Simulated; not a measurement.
Tuning the range parameter of LC-ωPBE so that −HOMO meets the ionisation energy; basis def2-SVP. System: V(en)(acac)2 (C₁₂H₂₂N₂O₄V). Total charge 0; quartet. Geometry: PBE-D4/def2-SVP. The ionised state is a triplet, and HOMO is the level of the spin that leaves.

Geometry of the quartet:

Cartesian coordinates in Å:
```
V 0.0525 0.0590 0.0688
N 1.0779 -0.1789 2.0079
C 1.9105 1.0183 2.2208
C 1.1273 2.2628 1.7976
N 0.7330 2.1344 0.3835
H 0.3749 -0.2985 2.7508
H 1.6452 -1.0350 1.9730
H 2.2647 1.1328 3.2707
H 2.8064 0.9104 1.5745
H 0.1917 2.3278 2.3912
H 1.7261 3.1776 2.0113
H 1.5146 2.3355 -0.2560
H -0.0382 2.7703 0.1448
O -0.4505 -1.8589 0.1109
C -1.4512 -2.3652 0.7505
C -1.5935 -3.8677 0.6399
C -2.3876 -1.6270 1.5177
C -2.4152 -0.2186 1.6618
C -3.5163 0.4367 2.4674
O -1.5600 0.5894 1.1242
H -2.3858 -4.2754 1.2965
H -1.8270 -4.1447 -0.4112
H -0.6260 -4.3559 0.8825
H -3.1853 -2.1967 2.0160
H -4.1493 -0.2957 3.0046
H -4.1669 1.0376 1.7944
H -3.0816 1.1495 3.2008
O 1.8453 -0.2781 -0.7470
C 2.1800 -0.0358 -1.9727
C 3.6227 -0.3271 -2.3258
C 1.2922 0.4435 -2.9663
C -0.0900 0.7043 -2.7888
C -0.9243 1.1525 -3.9689
O -0.7313 0.5880 -1.6745
H 3.8909 0.0073 -3.3465
H 4.3016 0.1592 -1.5927
H 3.8137 -1.4205 -2.2521
H 1.7036 0.5931 -3.9749
H -0.3202 1.3489 -4.8748
H -1.4943 2.0668 -3.7012
H -1.6805 0.3741 -4.2087
```

| ω (1/bohr) | HOMO (eV) | LUMO (eV) | vertical IE (eV) | HOMO + IE (eV) |
| --- | --- | --- | --- | --- |
| 0.1 | -3.52 | -0.13 | 4.59 | 1.07 |
| 0.15 | -4.13 | 0.41 | 4.59 | 0.47 |
| 0.2 | -4.63 | 0.81 | 4.60 | -0.03 |

Estimate the row for 0.3 bohr⁻¹.


```
ω (1/bohr)  HOMO (eV)  LUMO (eV)  vertical IE (eV)  HOMO + IE (eV)
       0.3      -5.26       1.33              4.65           -0.61
```

Where does the tuning condition hold?

Near ω = 0.20 bohr⁻¹, by linear interpolation.

Timing: 8 timed runs behind this (inputs of 41 atoms) took 11 to 23 s of wall time each (median 16 s), on one NVIDIA H100 GPU, with 2 threads of AMD EPYC 7R13. Launch command: `dft run in.yaml --threads 2 --pin off --events-out ev --progress --plain --max-ram 32768MiB --backend cuda --devices 0, --max-vram 18GiB`. The hosts and some GPUs were shared with other jobs. The program was a development build.
